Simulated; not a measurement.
Results of a calculation; reference values are marked as such.
All-electron atom: Bk3+ in [Rn] 5f8 (the NIST ground configuration). Code: a radial shooting solver on a logarithmic mesh with Libxc functionals. Model: scalar-relativistic Kohn-Sham, PBE, spin-polarised, spherical densities, point nucleus; open shells are filled with parallel spins first (spin-orbit coupling, left out, can overturn this in heavy ions).

Normalised radial functions P(r) = r R(r), r in bohr:

r          5d down    6p up  6p down
0.0006951   0.0000   0.0016   0.0015
0.001071    0.0000   0.0031   0.0030
0.001662    0.0001   0.0062   0.0060
0.002581    0.0004   0.0123   0.0119
0.004008    0.0014   0.0239   0.0233
0.006223    0.0043   0.0453   0.0441
0.009662    0.0130   0.0810   0.0788
0.015       0.0380   0.1307   0.1271
0.02311     0.1003   0.1736   0.1689
0.03588     0.2350   0.1533   0.1492
0.05572     0.4363  -0.0028  -0.0027
0.08651     0.5246  -0.2177  -0.2118
0.1343      0.1304  -0.1398  -0.1359
0.2086     -0.6195   0.2740   0.2666
0.3238     -0.4995   0.1528   0.1483
0.4988      0.7610  -0.4631  -0.4506
0.7745      1.2993  -0.0782  -0.0742
1.203       0.6152   0.8330   0.8152
1.867       0.1036   0.7752   0.7814
2.899       0.0048   0.2423   0.2590
4.502       0.0000   0.0225   0.0262

5d down: eigenvalue -148.43 eV, 2 radial nodes at r = 0.145, 0.392 bohr, <r> = 0.787 bohr, 90 % of the charge inside 1.14 bohr. 6p up: eigenvalue -51.539 eV, 4 radial nodes at r = 0.0554, 0.157, 0.359, 0.802 bohr, <r> = 1.61 bohr, 90 % of the charge inside 2.31 bohr. 6p down: eigenvalue -49.127 eV, 4 radial nodes at r = 0.0554, 0.157, 0.359, 0.801 bohr, <r> = 1.64 bohr, 90 % of the charge inside 2.36 bohr.

Run time: the run behind this took 0.38 s of wall time on one thread (processor not recorded).
